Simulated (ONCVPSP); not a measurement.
# PBEsol ONCV dataset for Se (Z = 34), scalar-relativistic all-electron reference.

* Element: Se (Z = 34)
* Generator: ONCVPSP 4.0.1
* Type: optimised norm-conserving Vanderbilt (ONCV)
* Functional: PBEsol
* Relativity: scalar-relativistic
* Frozen core: [Ar] 3d10
* Valence charge: 6
* Reference configuration: 4s2 4p4
* Partial waves: 4s: rc 1.60 bohr, ncon 4, nbas 8, qcut 4.7 1/bohr, 2 projectors, debl 2.6 Ha; 4p: rc 1.95 bohr, ncon 4, nbas 8, qcut 3.5 1/bohr, 3 projectors, debl 0.9 Ha
* Local potential: polynomial inside 1.30 bohr (lpopt 5, dvloc0 0 Ha)
* Core correction: polynomial model core, fcfact 0.2

All-electron outer shells of the reference configuration (PBEsol, scalar-relativistic, ld1.x):

```csv
shell,level (eV),outermost node (bohr),outermost maximum (bohr)
3p,-152.76,0.21,0.50
3d,-53.12,–,0.45
4s,-17.29,0.70,1.51
4p,-6.51,0.74,1.80
```

Question: Does the generator finish with these settings?

Answer: Yes, a potential is produced and its reference levels are reproduced.

Question: Estimate the cutoffs (Ha) at which the residual kinetic energy of the hardest occupied pseudo-wave falls to 1 and 0.1 mHa per electron.

Answer: 11 Ha and 49 Ha.

Question: Does the potential have ghost states?

Answer: No bound ghost flagged; GHOST(+) flagged for s at 115.1 eV.

Question: Which valence shell sets the plane-wave cutoff?

Answer: 4s: 11 Ha for 1 mHa per electron, against 6 Ha for 4p.

Question: Tests: 4s2 4p3; 4s2 4p2; 4s2 4p1; 4s1 4p4. Which has the largest error in its energy relative to the reference configuration, and how large is it?

Answer: 4s2 4p1, with -105 meV (all-electron minus pseudo) on +62.12 eV.

The ONCVPSP run behind this took 3.4 s on one thread (processor not recorded).
